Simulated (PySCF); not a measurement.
Isomers of CH11GeNSi2, mass 166.964 u with the commonest isotopes. Level of theory: PBE0-D3(BJ)/def2-SVP geometry optimisation, gas phase (PySCF). One conformer each, none proved a minimum here; rigid rotors.

Question: Order these by rotational constant A, largest first.
A. `[CH3:1][GeH2:2][N:3]([SiH3:4])[SiH3:5]` with C1–Ge2–N3–Si4 35°
B. `[CH3:1][NH:2][GeH2:3][SiH2:4][SiH3:5]` with C1–N2–Ge3–Si4 67°, N2–Ge3–Si4–Si5 34°
C. `[SiH3:1][CH2:2][SiH2:3][NH:4][GeH3:5]` with Si1–C2–Si3–N4 -39°, C2–Si3–N4–Ge5 -70°
D. `[SiH3:1][CH2:2][GeH2:3][NH:4][SiH3:5]` with Si1–C2–Ge3–N4 -34°, C2–Ge3–N4–Si5 -66°
E. `[CH3:1][NH:2][Si@@H:3]([SiH3:4])[GeH3:5]` with C1–N2–Si3–Si4 68°

Answer: C (2864 MHz), A (2509 MHz), B (2342 MHz), E (2054 MHz), D (1977 MHz).

Question: Order these by out-of-plane moment Σ m c² = (Ia + Ib − Ic)/2, smallest first.
A. `[CH3:1][NH:2][Si@@H:3]([SiH3:4])[GeH3:5]` with C1–N2–Si3–Si4 68°
B. `[CH3:1][GeH2:2][N:3]([SiH3:4])[SiH3:5]` with C1–Ge2–N3–Si4 35°
C. `[SiH3:1][CH2:2][SiH2:3][NH:4][GeH3:5]` with Si1–C2–Si3–N4 -39°, C2–Si3–N4–Ge5 -70°
D. `[CH3:1][NH:2][GeH2:3][SiH2:4][SiH3:5]` with C1–N2–Ge3–Si4 67°, N2–Ge3–Si4–Si5 34°
E. `[SiH3:1][CH2:2][GeH2:3][NH:4][SiH3:5]` with Si1–C2–Ge3–N4 -34°, C2–Ge3–N4–Si5 -66°

Answer: B (19.88 u·Å²), A (21.27 u·Å²), E (30.68 u·Å²), C (32.71 u·Å²), D (44.19 u·Å²).

Question: Order these by dipole moment, largest first.
A. `[CH3:1][NH:2][GeH2:3][SiH2:4][SiH3:5]` with C1–N2–Ge3–Si4 67°, N2–Ge3–Si4–Si5 34°
B. `[SiH3:1][CH2:2][SiH2:3][NH:4][GeH3:5]` with Si1–C2–Si3–N4 -39°, C2–Si3–N4–Ge5 -70°
C. `[SiH3:1][CH2:2][GeH2:3][NH:4][SiH3:5]` with Si1–C2–Ge3–N4 -34°, C2–Ge3–N4–Si5 -66°
D. `[CH3:1][GeH2:2][N:3]([SiH3:4])[SiH3:5]` with C1–Ge2–N3–Si4 35°

Answer: D (1.36 D), A (1.22 D), C (1.09 D), B (0.50 D).

| SMILES | point group | Ia (u·Å²) | Ib (u·Å²) | Ic (u·Å²) | κ | μa (D) | μb (D) | μc (D) |
| --- | --- | --- | --- | --- | --- | --- | --- | --- |
| [CH3][GeH2][N]([SiH3])[SiH3] | C1 | 201.40 | 360.49 | 522.13 | -0.44 | 1.31 | 0.24 | 0.27 |
| [SiH3][CH2][GeH2][NH][SiH3] | C1 | 255.63 | 349.95 | 544.23 | -0.02 | 0.30 | 1.02 | 0.25 |
| C[NH][GeH2][SiH2][SiH3] | C1 | 215.77 | 414.39 | 541.77 | -0.59 | 1.08 | 0.56 | 0.07 |
| [SiH3]C[SiH2][NH][GeH3] | C1 | 176.49 | 553.29 | 664.36 | -0.85 | 0.47 | 0.15 | 0.10 |
| CN[Si@@H]([SiH3])[GeH3] | C1 | 246.03 | 483.16 | 686.64 | -0.53 | 0.75 | 1.04 | 0.60 |

Run times: 5 timed runs behind this (PBE0-D3(BJ)/def2-SVP geometry optimisation; inputs of 16 atoms) took 1.9 to 3.7 min of wall time each (median 2.8 min), on one thread (processor not recorded).
